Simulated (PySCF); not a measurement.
Correlation energy of Rn⁺ (radon, charge +1)

[Xe] 4f14 5d10 6s2 6p5, 2P determinant. All numbers are calculated (PySCF 2.14, scalar relativity through the core potential, in aug-cc-pVQZ-PP with ECP60MDF (7s7p5d3f2g, 92 functions)). Frozen: 5s2 5p6 5d10; 7 electrons correlated.

| level | correlation energy (mhartree) |
| --- | --- |
| CCSD | -134.16 |
| (T) | -3.95 |
| CCSD(T) | -138.11 |

Diagnostics: T1 = 0.0055, D1 = 0.0151, largest double amplitude 0.028.

Spin-orbit coupling, absent here, splits the open shell strongly.

Cost of the coupled-cluster step: about 19 core-seconds, for 7 correlated electrons.

Iterations:

```
CC2 = 0
CCSD nocc = (np.int64(4), np.int64(3)), nmo = (83, 83)
frozen orbitals [[0, 1, 2, 3, 4, 5, 6, 7, 8], [0, 1, 2, 3, 4, 5, 6, 7, 8]]
max_cycle = 100
direct = 0
conv_tol = 1e-08
conv_tol_normt = 1e-06
diis_space = 8
diis_start_cycle = 0
Init t2, MP2 energy = -0.118357270095296
Init E_corr(UCCSD) = -0.11835727009642
cycle = 1  E_corr(UCCSD) = -0.130566784554195  dE = -0.0122095145  norm(t1,t2) = 0.0351106
cycle = 2  E_corr(UCCSD) = -0.133169249342758  dE = -0.00260246479  norm(t1,t2) = 0.010904
cycle = 3  E_corr(UCCSD) = -0.134186613295018  dE = -0.00101736395  norm(t1,t2) = 0.00427638
cycle = 4  E_corr(UCCSD) = -0.134175103658588  dE = 1.15096364e-05  norm(t1,t2) = 0.000650439
cycle = 5  E_corr(UCCSD) = -0.134160168961123  dE = 1.49346975e-05  norm(t1,t2) = 0.000149416
cycle = 6  E_corr(UCCSD) = -0.134162041406473  dE = -1.87244535e-06  norm(t1,t2) = 3.57174e-05
cycle = 7  E_corr(UCCSD) = -0.134162216417154  dE = -1.75010682e-07  norm(t1,t2) = 6.46251e-06
cycle = 8  E_corr(UCCSD) = -0.134162178734332  dE = 3.7682822e-08  norm(t1,t2) = 1.33484e-06
cycle = 9  E_corr(UCCSD) = -0.134162182325878  dE = -3.59154612e-09  norm(t1,t2) = 3.1131e-07
UCCSD converged
E(UCCSD) = -287.2826716636632  E_corr = -0.1341621823258781
UCCSD(T) correction = -0.00394670480593491
```
